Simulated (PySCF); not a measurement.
C3H9Ga, charge +2, singlet, at a GFN2-xTB geometry of the parent state (such geometries of metal compounds can be far from the true shape) (a state made from the parent by changing its charge); PySCF with HF/6-31G.

Input for PySCF:
```python
from pyscf import gto, scf

mol = gto.Mole()
mol.atom = '''
    Ga    0.00000529    0.00007777    0.00001707
    C    -1.41606143   -1.46777541   -0.15992464
    H    -1.48153476   -1.83989675   -1.18661644
    H    -2.40675752   -1.08845087    0.10745406
    H    -1.19263554   -2.31657722    0.49209008
    C    -0.18761026    1.72486456   -1.08412653
    H     0.68547600    1.88408692   -1.72381582
    H    -0.26582509    2.59518349   -0.42578806
    H    -1.07487761    1.70536745   -1.72277656
    C     1.60364150   -0.25727270    1.24402790
    H     2.25803039    0.61864670    1.24542668
    H     2.20028467   -1.12270684    0.94083315
    H     1.27785633   -0.43696259    2.27280363
'''
mol.basis = '6-31g'
mol.charge = 2
mol.verbose = 4
mol.build()

mf = scf.RHF(mol)
mf.kernel()
```

Output, abridged:

```
PySCF version 2.14.0

[INPUT] verbose = 4
[INPUT] num. atoms = 13
[INPUT] num. electrons = 56
[INPUT] charge = 2
[INPUT] spin (= nelec alpha-beta = 2S) = 0
[INPUT] symmetry False subgroup None
[INPUT] Mole.unit = angstrom
[INPUT] Symbol           X                Y                Z      unit          X                Y                Z       unit  Magmom
[...]
nuclear repulsion = 262.684232135131
number of shells = 44
number of NR pGTOs = 192
number of NR cGTOs = 72
basis = 6-31g
ecp = {}

******** <class 'pyscf.scf.hf.RHF'> ********
method = RHF
initial guess = minao
damping factor = 0
level_shift factor = 0
DIIS = <class 'pyscf.scf.diis.CDIIS'>
diis_start_cycle = 1
diis_space = 8
diis_damp = 0
SCF conv_tol = 1e-09
SCF conv_tol_grad = None
SCF max_cycles = 50
direct_scf = True
direct_scf_tol = 1e-13
Set gradient conv threshold to 3.16228e-05
Initial guess from minao.
init E= -2041.14756721959

WARN: HOMO -0.273420218028295 == LUMO -0.273415562388276

cycle= 1 E= -2040.64346593294  delta_E= 0.504  |g|= 0.575  |ddm|= 2.77
[...]
cycle= 2 E= -2040.7642268317  delta_E= -0.121  |g|= 0.28  |ddm|= 1.11
[...]
cycle= 3 E= -2040.7869011077  delta_E= -0.0227  |g|= 0.064  |ddm|= 0.281
[...]
cycle= 4 E= -2040.788827402  delta_E= -0.00193  |g|= 0.0219  |ddm|= 0.109
[...]
cycle= 5 E= -2040.78913987316  delta_E= -0.000312  |g|= 0.00908  |ddm|= 0.0363
[...]
cycle= 6 E= -2040.78924637003  delta_E= -0.000106  |g|= 0.00457  |ddm|= 0.0226
[...]
cycle= 7 E= -2040.78933017435  delta_E= -8.38e-05  |g|= 0.00579  |ddm|= 0.023
[...]
cycle= 8 E= -2040.78938565067  delta_E= -5.55e-05  |g|= 0.00518  |ddm|= 0.0158
[...]
cycle= 9 E= -2040.78956516271  delta_E= -0.00018  |g|= 0.00443  |ddm|= 0.0602
[...]
cycle= 10 E= -2040.78972129235  delta_E= -0.000156  |g|= 0.00334  |ddm|= 0.0705
[...]
cycle= 11 E= -2040.78982189481  delta_E= -0.000101  |g|= 0.00171  |ddm|= 0.0767
[...]
cycle= 12 E= -2040.78984455732  delta_E= -2.27e-05  |g|= 0.000643  |ddm|= 0.0396
[...]
cycle= 13 E= -2040.78984772328  delta_E= -3.17e-06  |g|= 0.000611  |ddm|= 0.0179
[...]
cycle= 14 E= -2040.78984801301  delta_E= -2.9e-07  |g|= 0.000343  |ddm|= 0.00229
[...]
cycle= 15 E= -2040.78984810448  delta_E= -9.15e-08  |g|= 4.37e-05  |ddm|= 0.00338
[...]
cycle= 16 E= -2040.78984810421  delta_E= 2.69e-10  |g|= 6.42e-05  |ddm|= 0.00131
[...]
cycle= 17 E= -2040.78984810898  delta_E= -4.76e-09  |g|= 1.96e-05  |ddm|= 0.000894
[...]
cycle= 18 E= -2040.78984810938  delta_E= -4e-10  |g|= 5.01e-06  |ddm|= 0.000136
[...]
Extra cycle  E= -2040.78984810939  delta_E= -1.14e-11  |g|= 3e-06  |ddm|= 8.67e-06
converged SCF energy = -2040.78984810939
```
